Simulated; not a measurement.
2-Propenyl radical (CH2=C–CH3, C3H5; not allyl), doublet (set in the input; the unrestricted solution is spin-contaminated), geometry from GFN2-xTB.

Input for the program:
Input:
```yaml
crystal:
  periodic: [false, false, false]
  atoms:
    - {symbol: C, position_ang: [1.31352899, 0.25622584, -0.02192716]}
    - {symbol: C, position_ang: [0.02590858, 0.37408297, -0.01022305]}
    - {symbol: H, position_ang: [1.83787885, -0.70392499, -0.00249333]}
    - {symbol: H, position_ang: [1.97053843, 1.11335976, -0.05223491]}
    - {symbol: C, position_ang: [-1.20640148, -0.39885089, 0.02447718]}
    - {symbol: H, position_ang: [-1.00835162, -1.47840810, 0.05083729]}
    - {symbol: H, position_ang: [-1.78896803, -0.13645457, 0.90819127]}
    - {symbol: H, position_ang: [-1.80931420, -0.18331958, -0.85826214]}
basis:
  gaussian:
    orbitals: STO-3G
magnetization: {spin_polarized: true, initial_magnetization: 1}
correlation: {method: ccsd_t, electrons: outside_noble_gas}
accuracy: high
```

### Question
What does this run give for the MP2 correlation energy, number of basis functions, coupled-cluster correlation energy (without the perturbative part), SCF-reference <S^2>, total energy?

### Answer

| Property | Value |
|---|---|
| MP2 correlation energy | -0.1307 Eh |
| number of basis functions | 20 |
| coupled-cluster correlation energy (without the perturbative part) | -0.1927 Eh |
| SCF-reference <S^2> | 1.064 |
| total energy | -115.213290 Ha |
